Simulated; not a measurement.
# Two structures, one formula

Two relaxed structures of C2H5NSi, singlet (PBE0-D4/def2-TZVP; forces vanish, vibrations not checked).

A:

```
9
angstrom
C -0.9424 1.3579 -0.9968
C 0.0311 0.6282 -0.4415
N -0.2215 -0.4758 0.3240
Si 0.6566 -1.5428 1.1147
H -0.7080 2.2273 -1.5980
H -1.9825 1.0898 -0.8534
H 1.0686 0.9316 -0.6097
H 2.1412 -1.5980 1.2213
H -0.0432 -2.6181 1.8393
```

B:

```
9
angstrom
C -0.1843 1.4443 -1.1510
C -0.1712 0.6028 -0.1482
N -0.2069 -0.1497 0.7951
Si 0.8243 -1.4377 1.3441
H -0.6863 1.1827 -2.0718
H 1.2863 -1.0780 2.7047
H 0.3052 2.4038 -1.0598
H 1.9917 -1.6441 0.4462
H -0.0011 -2.6665 1.3964
```

Basis: def2-TZVPP; cores frozen in the correlated methods. B3LYP uses VWN-RPA correlation.

Q: Which structure is lower at CCSD(T), and by how much? (Judge from chemistry; the value comes from the calculation.)

A: Computed: B, by 82.6 kJ/mol (electronic energy, against the other). By their contacts, A is C₂H₅NSi (C=CN=[SiH2]) and B is C₂H₅NSi (C=C=N[SiH3]).

All methods give the same order:

| method | E(B) − E(A) (kJ/mol) |
| --- | --- |
| PBE-D4 | -75.5 |
| r2SCAN-D4 | -88.0 |
| PBE0-D4 | -85.2 |
| B3LYP-D4 | -86.1 |
| wB97M-V | -93.4 |
| HF | -124.9 |
| MP2 | -82.4 |
| CCSD | -89.2 |
| CCSD(T) | -82.6 |

T1 diagnostic: at most 0.017. The restricted Hartree–Fock reference is unstable towards an unrestricted one at one or more of these structures.

For scale, one of the runs: CCSD(T)/def2-TZVPP, 205 basis functions, launched by `dft run in.yaml --threads 2 --pin off --events-out ev --progress --plain --max-ram 4352MiB`. Hardware: 2 CPU threads of an Arm Neoverse V1, shared host. Wall time 87 s; peak host memory 2.6 GiB.
